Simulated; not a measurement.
Exchange energies: the exact (Fock) value of the Kohn-Sham orbitals and density-functional approximations, in hartree. Species: Ca [Ar] 4s2; Rn3+ [Hg] 6p3; He [He]; Zn+ [Ar] 3d10 4s1; Rf2+ [Rn] 5f14 7s2. All-electron calculation, non-relativistic Kohn-Sham, LDA (Slater exchange, Perdew-Wang correlation), spin-polarised, spherical densities, point nucleus. Program: a radial shooting solver on a logarithmic mesh with Libxc functionals. Every spin shell is full or empty, so the densities are truly spherical. Functionals are evaluated on that one density, not self-consistently.

functional        Ca      Rn3+         He       Zn+      Rf2+
exact       -35.1351  -386.440  -0.997931  -69.2495  -527.341
LDA          -32.559   -372.08   -0.86174   -65.331   -509.72
PBE          -34.972   -385.01   -0.98951   -69.192   -525.77
PBEsol       -33.999   -379.57   -0.94432   -67.611   -518.99
RPBE         -35.135   -385.44    -1.0069   -69.402   -526.26
OPTX         -35.194   -393.96    -1.0010   -69.962   -539.10
WC           -34.646   -383.99   -0.96830   -68.748   -524.57
G96          -35.186   -388.13    -1.0037   -69.691   -530.01
TPSS         -35.200   -384.61    -1.0043   -69.463   -524.90
r2SCAN       -35.130   -385.59    -1.0045   -69.403   -526.16
MS2          -35.140   -383.74    -1.0067   -69.196   -523.88
Tao-Mo       -35.059   -383.11    -1.0067   -69.056   -523.13
TASK         -34.055   -379.55    -1.0045   -67.574   -518.75
MVS          -35.061   -386.60    -1.0051   -69.401   -527.53

Run times: 5 timed runs behind this needed 0.06 to 0.35 s of wall time each (median 0.17 s), on one thread of Arm Neoverse V2. The hosts were shared with other jobs, which can slow a run.
